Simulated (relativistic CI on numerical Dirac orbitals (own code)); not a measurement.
## Sensitivity of the levels of Cm LIV to α and to the nuclear radius

Calculated at this level of theory: Dirac-Coulomb-Breit CI, KLI orbitals optimised for each configuration, derivatives by finite differences, unscaled Slater integrals, QED left out (own radial code, finite nucleus).

Configurations in the expansion (outside the closed core [Ar] 3d10): 4s²4p⁶4d⁷, 4s²4p⁶4d⁶4f, 4s²4p⁵4d⁸, 4s²4p⁴4d⁹, 4s4p⁶4d⁸, 4p⁶4d⁹, 4s²4p⁶4d⁶5s, 4s4p⁵4d⁹. Levels of other configurations are missing.

With x = (α/α₀)² − 1 an excitation energy changes as ω = ω₀ + qx; K = 2q/ω₀ is the relative enhancement. Terms are leading LS components, so labels can repeat. The field-shift factor is F = δν/δ⟨r²⟩ for the transition from the lowest level.

Lowest level 4s²4p⁶4d⁷ ⁴F9/2.

| Level | ω₀ (cm⁻¹) | q (cm⁻¹) | K | F (GHz/fm²) |
| --- | --- | --- | --- | --- |
| 4s²4p⁶4d⁷ ²P3/2 | 54077 | 3772 | 0.14 | -2.89 |
| 4s²4p⁶4d⁷ ²D5/2 | 90627 | 8775 | 0.194 | 0.91 |
| 4s²4p⁶4d⁷ ⁴F7/2 | 544112 | 583800 | 2.15 | 56.1 |
| 4s²4p⁶4d⁷ ⁴F9/2 | 577592 | 578700 | 2 | 56.5 |
| 4s²4p⁶4d⁷ ⁴P3/2 | 587470 | 585900 | 1.99 | 56.2 |
| 4s²4p⁶4d⁷ ⁴P5/2 | 599755 | 588600 | 1.96 | 56.6 |
| 4s²4p⁶4d⁷ ²P1/2 | 603115 | 585300 | 1.94 | 52.9 |
| 4s²4p⁶4d⁷ ²H11/2 | 620639 | 578200 | 1.86 | 58.3 |
| 4s²4p⁶4d⁷ ²F7/2 | 650125 | 585800 | 1.8 | 56.7 |
| 4s²4p⁶4d⁷ ²F5/2 | 664052 | 580200 | 1.75 | 56.7 |
| 4s²4p⁶4d⁷ ²D3/2 | 748377 | 586800 | 1.57 | 58.9 |
| 4s²4p⁶4d⁷ ⁴F5/2 | 1121279 | 1.165e+06 | 2.08 | 111 |
| 4s²4p⁶4d⁷ ⁴P3/2 | 1139907 | 1.169e+06 | 2.05 | 110 |
| 4s²4p⁶4d⁷ ⁴P1/2 | 1166610 | 1.169e+06 | 2 | 108 |
| 4s²4p⁶4d⁷ ²H9/2 | 1169506 | 1.163e+06 | 1.99 | 114 |
| 4s²4p⁶4d⁷ ²G7/2 | 1178365 | 1.16e+06 | 1.97 | 111 |
| 4s²4p⁶4d⁷ ²D5/2 | 1290248 | 1.168e+06 | 1.81 | 113 |
| 4s²4p⁶4d⁷ ²D3/2 | 1730605 | 1.751e+06 | 2.02 | 166 |
| 4s²4p⁶4d⁶4f ⁴G°9/2 | 2368973 | 27590 | 0.0233 | 123 |
| 4s²4p⁶4d⁶4f ⁴F°7/2 | 2398217 | 44140 | 0.0368 | 124 |
| 4s²4p⁶4d⁶4f ⁴H°11/2 | 2400125 | 31370 | 0.0261 | 125 |
| 4s²4p⁶4d⁶4f ⁴D°5/2 | 2418143 | 35010 | 0.029 | 125 |
| 4s²4p⁶4d⁶4f ⁴D°1/2 | 2425010 | 35370 | 0.0292 | 125 |

At this charge energies of transitions that change n are usually good to better than 1 %, and those within a shell (Δn = 0) to a few per cent.
